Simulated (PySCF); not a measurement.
Variants of one PySCF input: Ga2

Base input, run as `python input.py` with PySCF 2.14:

```python
from pyscf import gto, scf, mp

mol = gto.M(
    atom='Ga 0 0 0; Ga 0 0 2.41',
    basis='ano-rcc-vdzp',
    charge=0,
    spin=2,
    symmetry=True,
    verbose=4,
)
mf = scf.UHF(mol)
mf = mf.sfx2c1e()
mf.kernel()
mp.MP2(mf).kernel()
mf.dip_moment()
print('orbital energies (hartree):', [e[max(0, n-3):n+3].round(4) for e, n in zip(mf.mo_energy, mol.nelec)])
```

Base result: E(SCF) = -3884.373535 Eh, 9 cycles, E(MP2) − E(SCF) = -0.63176 Eh, ⟨S²⟩ = 2.007, μz(SCF) = 0.00 D. The bond length is a typed value, not an optimised one. No search for the lowest solution was made.

Wall time 11 s on one thread of a shared host.

Each row names what differs from the base; energies in brackets are changes from the base.

```tsv
change	result
functional: none (Hartree–Fock) → b3lyp; SCF type: UHF → UKS; step after the SCF: mp2 → analyze	E(SCF) = -3887.814646 Eh, 8 cycles, ⟨S²⟩ = 2.001, μz(SCF) = 0.00 D
basis set: ano-rcc-vdzp → pcseg-1; spin-free X2C: on → off	E(SCF) = -3845.943236 Eh, 10 cycles, E(MP2) − E(SCF) = -0.12569 Eh, ⟨S²⟩ = 2.019, μz(SCF) = 0.00 D
frozen orbitals: 0 → 31 [unsound on purpose]	stops with ValueError (negative dimensions are not allowed) after the SCF
basis set: ano-rcc-vdzp → cc-pvdz-dk	E(SCF) = -3884.197583 Eh (+4.7879 eV), 10 cycles, E(MP2) − E(SCF) = -0.14196 Eh, ⟨S²⟩ = 2.018, μz(SCF) = 0.00 D
charge: 0 → 1; spin (2S): 2 → 3 [another spin of the ion may lie lower] [a high spin state]	E(SCF) = -3884.059556 Eh (+8.5438 eV), 9 cycles, E(MP2) − E(SCF) = -0.60517 Eh, ⟨S²⟩ = 3.810
spin (2S): 2 → 4 [a high spin state]	E(SCF) = -3884.323011 Eh (+1.3748 eV), 9 cycles, E(MP2) − E(SCF) = -0.60787 Eh, ⟨S²⟩ = 6.002, μz(SCF) = 0.00 D
geometry: bond 2.41 → bond 2.579	E(SCF) = -3884.375700 Eh (-0.0589 eV), 9 cycles, E(MP2) − E(SCF) = -0.62610 Eh, ⟨S²⟩ = 2.007, μz(SCF) = 0.00 D
geometry: bond 2.41 → bond 2.121	E(SCF) = -3884.347950 Eh (+0.6962 eV), 9 cycles, E(MP2) − E(SCF) = -0.64446 Eh, ⟨S²⟩ = 2.007, μz(SCF) = 0.00 D
convergence threshold: default → 0.001 [unsound on purpose]	E(SCF) = -3884.373525 Eh (+0.0003 eV), 4 cycles, E(MP2) − E(SCF) = -0.63178 Eh, ⟨S²⟩ = 2.006, μz(SCF) = 0.00 D
basis set: ano-rcc-vdzp → def2-svp; spin-free X2C: on → off	E(SCF) = -3845.959111 Eh, 10 cycles, E(MP2) − E(SCF) = -0.45442 Eh, ⟨S²⟩ = 2.020, μz(SCF) = 0.00 D
initial guess: minao → 1e	E(SCF) = -3884.373535 Eh (+0.0000 eV), 12 cycles, E(MP2) − E(SCF) = -0.63176 Eh, ⟨S²⟩ = 2.007, μz(SCF) = 0.00 D
electric field along z (a.u.): none → 0.05; point-group symmetry: on → off [may be another electronic state]	E(SCF) = -3884.548928 Eh (-4.7727 eV), 14 cycles, E(MP2) − E(SCF) = -0.61375 Eh, ⟨S²⟩ = 2.014, μz(SCF) = 16.94 D
```

**Question.** Order these changes by how far they move the SCF energy from the base, largest first: (1) electric field along z (a.u.): none → 0.05; point-group symmetry: on → off; (2) geometry: bond 2.41 → bond 2.121; (3) geometry: bond 2.41 → bond 2.579; (4) initial guess: minao → 1e.

**Answer.** (1) -4.7727 eV, (2) +0.6962 eV, (3) -0.0589 eV, (4) +0.0000 eV.
